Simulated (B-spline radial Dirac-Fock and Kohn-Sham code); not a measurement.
Form factor and incoherent scattering function of Pm⁶⁰⁺

System: the Pm⁶⁰⁺ ion in the configuration 1s1.

The computed values come from a radial finite-basis atomic code: configuration-average Dirac-Fock orbitals. f₀ is the Fourier transform of the spherical electron density, S the Waller-Hartree incoherent function, and s = sin θ/λ.

```csv
s (Å⁻¹),f₀,S
0,1.000,0.000
0.07,1.000,0.000
0.09,1.000,0.000
0.11,1.000,0.000
0.14,1.000,0.000
0.17,1.000,0.000
0.22,1.000,0.001
0.27,1.000,0.001
0.34,0.999,0.001
0.42,0.999,0.002
0.53,0.999,0.003
0.67,0.998,0.005
0.83,0.996,0.007
1.04,0.994,0.011
1.31,0.991,0.018
1.64,0.986,0.028
2.05,0.978,0.043
2.56,0.967,0.066
3.21,0.948,0.101
4.02,0.921,0.152
5.03,0.880,0.226
6.3,0.822,0.325
7.88,0.742,0.449
```

f₀ starts at the number of electrons, 1. The sum of ⟨r²⟩ over the electrons is 0.0007110 bohr².
